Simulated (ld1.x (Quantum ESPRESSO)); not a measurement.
Plane-wave convergence, RRKJ potential for magnesium (Mg)

```
Element                 : magnesium
Generator               : ld1.x (Quantum ESPRESSO) 7.5
Type                    : norm-conserving RRKJ (Kleinman–Bylander form)
Functional              : PBE
Relativity              : fully relativistic
Frozen core             : [He]
Valence charge          : 10
Reference configuration : 2s2 2p6 3s1.5 3p0 (charge +0.5)
Partial waves           : 2s (bound): rc 0.80 bohr; 2p (bound): rc 0.80 bohr; 3d channel at -0.1 Ry: rc 0.80 bohr
Local potential         : all-electron potential smoothed inside 0.65 bohr (lloc = -2)
Core correction         : none
rho0                    : 0.02
```

Open shells are filled in proportion to 2j + 1 (rel_dist='average').

Occupied shells without a wave of their own: 3s. They enter only through the test configuration that unscreens the potential.

The pseudo-atom Hamiltonian at the reference potential is diagonalised in spherical Bessel functions j_l(qr) that vanish at 20 bohr, with q² up to the cutoff. All-electron valence levels (Ry): 2s -6.1814, 3s -0.5821, 2p1/2 -3.7528, 3p1/2 -0.2975, 2p3/2 -3.7316, 3p3/2 -0.2968.

Question: How do the lowest levels (Ry) of each channel move with the cutoff, and are there ghosts?

Answer:

```json
{"cutoff (Ry)": "8", "s #1": "-2.8347", "s #2": "-0.3522", "s #3": "-0.0665", "p1/2 #1": "-0.7428", "p1/2 #2": "-0.1192", "p1/2 #3": "0.0022", "p3/2 #1": "-0.7427", "p3/2 #2": "-0.1192", "d3/2 #1": "-0.0570", "d5/2 #1": "-0.0570", "f #1": "0.0310", "Σ f·Δε (mRy)": "25020.2"}
{"cutoff (Ry)": "15", "s #1": "-2.8633", "s #2": "-0.3546", "s #3": "-0.0670", "p1/2 #1": "-1.1075", "p1/2 #2": "-0.1580", "p1/2 #3": "-0.0140", "p3/2 #1": "-1.1071", "p3/2 #2": "-0.1580", "d3/2 #1": "-0.0573", "d5/2 #1": "-0.0573", "f #1": "0.0310", "Σ f·Δε (mRy)": "22772.4"}
{"cutoff (Ry)": "25", "s #1": "-3.1353", "s #2": "-0.3761", "s #3": "-0.0714", "p1/2 #1": "-1.5267", "p1/2 #2": "-0.1917", "p1/2 #3": "-0.0247", "p3/2 #1": "-1.5255", "p3/2 #2": "-0.1916", "d3/2 #1": "-0.0575", "d5/2 #1": "-0.0575", "f #1": "0.0310", "Σ f·Δε (mRy)": "19684.4"}
{"cutoff (Ry)": "35", "s #1": "-3.5712", "s #2": "-0.4089", "s #3": "-0.0779", "p1/2 #1": "-1.9167", "p1/2 #2": "-0.2165", "p1/2 #3": "-0.0315", "p3/2 #1": "-1.9142", "p3/2 #2": "-0.2164", "d3/2 #1": "-0.0575", "d5/2 #1": "-0.0575", "f #1": "0.0310", "Σ f·Δε (mRy)": "16428.7"}
{"cutoff (Ry)": "50", "s #1": "-4.2695", "s #2": "-0.4572", "s #3": "-0.0871", "p1/2 #1": "-2.3928", "p1/2 #2": "-0.2415", "p1/2 #3": "-0.0376", "p3/2 #1": "-2.3876", "p3/2 #2": "-0.2413", "d3/2 #1": "-0.0575", "d5/2 #1": "-0.0575", "f #1": "0.0310", "Σ f·Δε (mRy)": "12113.4"}
{"cutoff (Ry)": "70", "s #1": "-4.9426", "s #2": "-0.5010", "s #3": "-0.0952", "p1/2 #1": "-2.9180", "p1/2 #2": "-0.2651", "p1/2 #3": "-0.0430", "p3/2 #1": "-2.9083", "p3/2 #2": "-0.2647", "d3/2 #1": "-0.0575", "d5/2 #1": "-0.0575", "f #1": "0.0310", "Σ f·Δε (mRy)": "7568.3"}
{"cutoff (Ry)": "100", "s #1": "-5.5849", "s #2": "-0.5424", "s #3": "-0.1027", "p1/2 #1": "-3.4602", "p1/2 #2": "-0.2864", "p1/2 #3": "-0.0475", "p3/2 #1": "-3.4439", "p3/2 #2": "-0.2858", "d3/2 #1": "-0.0576", "d5/2 #1": "-0.0575", "f #1": "0.0310", "Σ f·Δε (mRy)": "2995.2"}
{"cutoff (Ry)": "140", "s #1": "-6.0059", "s #2": "-0.5695", "s #3": "-0.1076", "p1/2 #1": "-3.6979", "p1/2 #2": "-0.2949", "p1/2 #3": "-0.0493", "p3/2 #1": "-3.6777", "p3/2 #2": "-0.2942", "d3/2 #1": "-0.0576", "d5/2 #1": "-0.0576", "f #1": "0.0310", "Σ f·Δε (mRy)": "701.8"}
{"cutoff (Ry)": "180", "s #1": "-6.1402", "s #2": "-0.5783", "s #3": "-0.1091", "p1/2 #1": "-3.7483", "p1/2 #2": "-0.2967", "p1/2 #3": "-0.0497", "p3/2 #1": "-3.7272", "p3/2 #2": "-0.2959", "d3/2 #1": "-0.0576", "d5/2 #1": "-0.0576", "f #1": "0.0310", "Σ f·Δε (mRy)": "121.5"}
{"cutoff (Ry)": "260", "s #1": "-6.1818", "s #2": "-0.5810", "s #3": "-0.1096", "p1/2 #1": "-3.7537", "p1/2 #2": "-0.2968", "p1/2 #3": "-0.0497", "p3/2 #1": "-3.7324", "p3/2 #2": "-0.2961", "d3/2 #1": "-0.0576", "d5/2 #1": "-0.0576", "f #1": "0.0310", "Σ f·Δε (mRy)": "2.1"}
{"cutoff (Ry)": "400", "s #1": "-6.1825", "s #2": "-0.5811", "s #3": "-0.1096", "p1/2 #1": "-3.7538", "p1/2 #2": "-0.2968", "p1/2 #3": "-0.0497", "p3/2 #1": "-3.7325", "p3/2 #2": "-0.2961", "d3/2 #1": "-0.0576", "d5/2 #1": "-0.0576", "f #1": "0.0310", "Σ f·Δε (mRy)": "0.0"}
```

Result: no extra level below or beside the all-electron valence levels (s, p1/2, p3/2, d3/2, d5/2, f tested); 10 mRy is reached at 230 Ry and 1 mRy at 300 Ry.

Time and hardware: the calculation behind this took 2.8 s of wall time on one thread (processor not recorded).
